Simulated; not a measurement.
All-electron atom: Am+ in [Rn] 5f7 7s1.

Method: Dirac Kohn-Sham, BLYP, spin-unpolarised, spherical densities, point nucleus; open shells fill j = l - 1/2 first; computed with a radial shooting solver on a logarithmic mesh with Libxc functionals.

Energy parts (hartree):
| part | energy |
|---|---|
| total | -30522.1771 |
| kinetic | 38183.3957 |
| electron-nucleus | -79506.9579 |
| Hartree | 11311.2142 |
| exchange-correlation | -509.8290 |

Orbitals (lengths in bohr, moments of r in powers of bohr; <r^-3> diverges for s and p1/2):
orbital	occ.	eigenvalue (hartree)	<r^4>	<1/r>	<r^2>	<r^-3>
1s1/2	2	-4606.605	1.641e-07	130.7	0.0002382	-
2s1/2	2	-871.0088	0.00002191	33.25	0.003491	-
2p1/2	2	-840.4512	0.00001243	33.10	0.002390	-
2p3/2	4	-675.0743	0.00002483	23.65	0.003552	39740
3s1/2	2	-222.2125	0.0007789	12.04	0.02262	-
3p1/2	2	-208.3804	0.0006576	11.92	0.02027	-
3p3/2	4	-169.9489	0.001088	9.416	0.02635	9995
3d3/2	4	-148.4412	0.0006823	9.321	0.01969	1785
3d5/2	6	-140.7954	0.0007864	8.834	0.02130	1347
4s1/2	2	-57.77335	0.01556	5.161	0.1042	-
4p1/2	2	-51.49420	0.01573	5.043	0.1036	-
4p3/2	4	-41.31156	0.02474	4.183	0.1304	2684
4d3/2	4	-31.43602	0.02547	4.006	0.1287	452.9
4d5/2	6	-29.58573	0.02879	3.835	0.1370	332.3
4f5/2	6	-16.58522	0.02902	3.581	0.1282	83.70
4f7/2	8	-16.08980	0.03078	3.517	0.1322	77.99
5s1/2	2	-13.11590	0.2697	2.312	0.4389	-
5p1/2	2	-10.62224	0.3199	2.197	0.4738	-
5p3/2	4	-8.11710	0.5096	1.874	0.5973	657.0
5d3/2	4	-4.48941	0.8383	1.652	0.7450	92.84
5d5/2	6	-4.11748	0.9641	1.585	0.7979	66.96
5f5/2	6	-0.32421	13.26	1.021	2.274	7.562
5f7/2	1	-0.28224	17.04	0.9849	2.510	6.737
6s1/2	2	-2.07469	6.758	0.9629	2.161	-
6p1/2	2	-1.35618	11.32	0.8476	2.743	-
6p3/2	4	-0.96819	21.68	0.7066	3.763	95.16
7s1/2	1	-0.33290	360.8	0.3361	15.56	-

The highest occupied level is 5f7/2 at -7.680 eV. For comparison, the ionisation energy in NIST's Atomic Spectra Database is 11.7 eV (semi-empirical). In exact Kohn-Sham theory the highest level is minus the ionisation energy, but local and semilocal functionals leave it too shallow, through self-interaction and a potential that decays too fast; potentials with the right tail come closer. The density falls to 0.001 e/bohr^3 at r = 4.55 bohr. Summed over all electrons, <r^2> = 73.08 bohr^2, which gives a Langevin (diamagnetic) susceptibility term of -57.9 x 10^-6 cm^3/mol.

Beside tabulated values, note that spin-unpolarised runs miss the spin-polarisation part of the exchange energy of open shells.

The run behind this took 0.2 s of wall time on one thread (processor not recorded).
